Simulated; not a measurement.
`[CH3][Zn][N](C)C` + H₂ → `[CH3][ZnH]` + dimethylamine at 298.15 K and 1 bar (hydrogenolysis of a Zn–N bond).

Gas-phase electronic energies from the program, PBE0-D4/def2-TZVP geometries. CBS: MP2 limit from def2 TZ/QZ plus the TZ coupled-cluster correction, frozen cores. This one scheme is used for every species. Scalar relativity is left out up to krypton. Each species was taken in one conformer, which may not be the lowest.

```json
{"species": "`[CH3][Zn][N](C)C`", "CCSD(T)/CBS energy (Eh)": "-1952.64462", "H − E (kJ/mol)": "330.7", "S (J/(mol·K))": "390.8"}
{"species": "H₂", "CCSD(T)/CBS energy (Eh)": "-1.17544", "H − E (kJ/mol)": "35.1", "S (J/(mol·K))": "130.4"}
{"species": "`[CH3][ZnH]`", "CCSD(T)/CBS energy (Eh)": "-1818.81862", "H − E (kJ/mol)": "120.8", "S (J/(mol·K))": "253.5"}
{"species": "`CNC`", "CCSD(T)/CBS energy (Eh)": "-135.00321", "H − E (kJ/mol)": "256.9", "S (J/(mol·K))": "271.4"}
```

H − E and S are ideal-gas, rigid-rotor, harmonic terms from PBE0-D4/def2-TZVP, for one conformer and one mirror image of each species. The MP2-based limit puts H₂ 0.8 mEh under its directly extrapolated value; such offsets cancel only in part. 1 Eh = 2625.50 kJ/mol, R = 8.31446 J/(mol·K).

Task: By hand: ΔE, ΔH, ΔS and ΔG.

Result: ΔE = (-1818.81862) + (-135.00321) − (-1952.64462) − (-1.17544) = -0.00177 Eh = -4.6 kJ/mol. Δ(H − E) = 120.8 + 256.9 − 330.7 − 35.1 = 11.9, so ΔH = 7.3 kJ/mol. ΔS = 253.5 + 271.4 − 390.8 − 130.4 = 3.7 J/(mol·K). ΔG = 7.3 − 298.15 × (3.7)/1000 = 6.2 kJ/mol.

Task: By hand: the equilibrium constant, and the temperature at which ΔG would vanish if ΔH and ΔS stayed fixed.

Result: log₁₀ K = −ΔG/(RT ln 10) = -1.1. ΔG = 0 at ΔH/ΔS = 1973 K, though so small a ΔH makes that figure unsure.

The number of gas molecules stays the same, so ΔS is small and ΔH decides. A doubt of 5 kJ/mol in ΔE shifts log₁₀ K by 0.9 here. Other conformers and mirror images would add mixing entropy, several J/(mol·K) or more a flexible species. Modes under 60 cm⁻¹, often nearly free rotors, make the harmonic entropy too high. These are equilibria of isolated gas molecules and say nothing of rates. Largest T1 diagnostic: 0.014 (customary marks: 0.02 for closed shells, 0.045 for open ones).

Wall times of runs on species here (2 to 14 atoms): PBE0-D4/def2-TZVP relaxation (4 runs), 0.15 to 75 s each on 2 to 4 threads, plus one NVIDIA H100 GPU for one of the runs; PBE0-D4/def2-TZVP vibrational analysis (4 runs), 0.15 s to 2.3 min each on 2 to 4 threads, plus one NVIDIA H100 GPU for one of the runs. The processor was Arm Neoverse V2 (where recorded). Some hosts and some GPUs were shared, and the program was a development build.
